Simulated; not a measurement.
Task: The table gives one normalised radial function P(r) = r R(r) (large component) of No2+ in [Rn] 5f13 7s1 (r in bohr). All-electron calculation, Dirac Kohn-Sham, PBE, spin-unpolarised, spherical densities, finite nucleus; open shells fill j = l - 1/2 first; Fermi nuclear charge, rms radius 5.9 fm (estimated from 0.836 A^(1/3) + 0.57 fm). Program: a radial shooting solver on a logarithmic mesh with Libxc functionals.

r,P
0.002368,0.0510
0.002757,0.0532
0.003235,0.0549
0.003796,0.0557
0.004419,0.0553
0.005186,0.0535
0.006037,0.0500
0.007085,0.0440
0.008314,0.0355
0.009679,0.0248
0.01136,0.0107
0.01322,-0.0052
0.01552,-0.0237
0.01821,-0.0429
0.0212,-0.0600
0.02488,-0.0740
0.02896,-0.0809
0.03399,-0.0780
0.03957,-0.0634
0.04643,-0.0346
0.05449,0.0057
0.06343,0.0490
0.07444,0.0896
0.08666,0.1116
0.1017,0.1055
0.1193,0.0634
0.1389,-0.0043
0.163,-0.0851
0.1898,-0.1422
0.2227,-0.1512
0.2593,-0.0970
0.3043,0.0138
0.3571,0.1367
0.4157,0.2109
0.4878,0.1991
0.5679,0.0940
0.6665,-0.0791
0.7821,-0.2463
0.9105,-0.3345
1.068,-0.3123
1.244,-0.1811
1.46,0.0387
1.713,0.2865
1.994,0.4933
2.34,0.6363
2.724,0.6797
3.197,0.6304
3.722,0.5162
4.368,0.3648
5.125,0.2215
5.967,0.1174
7.002,0.0496
8.152,0.0177
9.566,0.0047

Which n and l does it have? It may be an empty orbital.

Result: n = 7, l = 0: the number of nodes gives n - l - 1 = 6, the rise at small r points to l (this Dirac orbital starts outside the nucleus as r^gamma with gamma = sqrt((l + 1)^2 - (Z/c)^2) = 0.67; the j = 1/2 orbital of l + 1 starts with the same power, but with a smaller coefficient, and then steepens), and the extent must fit the shell. The curve is that of 7s1/2. 7s1/2: eigenvalue -17.983 eV, 6 radial nodes at r = 0.0126, 0.0534, 0.138, 0.299, 0.622, 1.42 bohr, <r> = 3.04 bohr, 90 % of the charge inside 4.34 bohr.

Cost: the run behind this took 0.19 s of wall time on one thread (processor not recorded).
